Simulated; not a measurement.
Consider the formal loss of a carbene: `N[CH2][ZnH]` → `[CH2]` (triplet) + `[NH2][ZnH]`.

Gas-phase electronic energies from the program, PBE0-D4/def2-TZVP geometries. CCSD(T)/CBS adds triple-zeta CCSD(T) − MP2 to the extrapolated MP2 energy (def2 sets, frozen cores). This one scheme is used for every species. DFT in def2-TZVPP. HSE06 is defined as in plane-wave codes. Triplets are unrestricted, without spin–orbit coupling. Scalar relativity is left out up to krypton. Each species was taken in one conformer, which may not be the lowest.

| level | ΔE (eV) | difference from CCSD(T)/CBS |
| --- | --- | --- |
| r2SCAN0-D4 | 3.21 | -0.26 |
| HSE06-D4 | 3.53 | 0.06 |
| B2PLYP | 3.39 | -0.08 |
| PBE | 3.58 | 0.11 |
| r2SCAN | 3.24 | -0.23 |
| HSE06 | 3.49 | 0.02 |
| CCSD/def2-SVP | 3.38 | -0.09 |
| HF/def2-QZVPP | 1.96 | -1.51 |
| HF/CBS(def2) | 1.95 | -1.52 |
| CCSD/CBS(def2) | 3.36 | -0.11 |
| CCSD(T)/CBS | 3.47 | 0 |

Largest T1 diagnostic among the species: 0.016.

From BLYP to BHLYP (50 % exact exchange), in def2-TZVPP and without D4, ΔE moves by −0.11 eV. Leaving LDA and LC-ωPBE aside and taking each functional with its dispersion term where it has one, the values, not all of them listed here, spread over 0.42 eV, from r2SCAN0-D4 to PBE-D4. LDA lies +0.70 eV from PBE without D4.

Wall-clock times of runs on species here (3 to 8 atoms): CCSD(T)/def2-SVP single point, 0.46 s; PBE0-D4/def2-TZVPP single point (3 runs), 0.5 to 3.3 s each; r2SCAN0-D4/def2-TZVPP single point (3 runs), 0.81 to 5.5 s each; PBE0-D4/def2-TZVP vibrational analysis (3 runs), 1.9 s to 1.8 min each. They ran on 2 threads of AMD EPYC 7R13 or Arm Neoverse V2 (where recorded). Some hosts were shared, and the program was a development build.
